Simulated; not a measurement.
Someone proposes this structure and relaxes it. H10Si5 (intended: SMILES [SiH2]1[SiH2][SiH2][SiH2][SiH2]1), unrefined distance-geometry conformer 4.

```xyz
15

Si     0.2442     1.7901     0.4080
Si    -0.3160     0.8998    -1.5781
Si     0.6219    -1.1257    -1.3412
Si    -0.2554    -1.7315     0.6320
Si    -0.3350     0.1709     1.8204
H      1.7020     1.9427     0.3989
H     -0.4560     3.0417     0.6589
H     -1.7678     0.8070    -1.7090
H      0.2952     1.6526    -2.6706
H      2.0596    -0.9100    -1.2017
H      0.2567    -2.0320    -2.4127
H     -1.5956    -2.2629     0.3888
H      0.6362    -2.6964     1.2658
H      0.5915     0.0672     2.9563
H     -1.6813     0.3866     2.3843
```
Charge 0, spin multiplicity 1.

**Question.** Where does a relaxation with PBE0/def2-TZVP, restricted take it?

**Answer.** After 9 energy evaluations the energy has fallen by 12.3 kcal/mol and the intended bonds are there. The end point (C1): very flat minimum (lowest mode 4i cm⁻¹; its symmetry is not resolved).

Final geometry:
```xyz
15

Si     0.2022     1.8982     0.4352
Si    -0.2428     0.9824    -1.6771
Si     0.5918    -1.1943    -1.4327
Si    -0.2188    -1.8307     0.6780
Si    -0.3259     0.1633     1.9361
H      1.6625     2.1849     0.5260
H     -0.5436     3.1555     0.7172
H     -1.7176     0.9185    -1.8870
H      0.3669     1.7438    -2.8018
H      2.0808    -1.1292    -1.3855
H      0.1919    -2.1273    -2.5218
H     -1.5947    -2.3833     0.5270
H      0.6314    -2.8647     1.3301
H      0.6204     0.1372     3.0857
H     -1.7043     0.3460     2.4708
```

Bonds are judged by distance (1.2 times the sum of covalent radii, 1.32 for bridging hydrogen, 1.5 where pieces are held stiffly; atoms across a flat four-ring of two O, N, S or halogen bridges, and doubly bridged s-block atoms, are not joined).
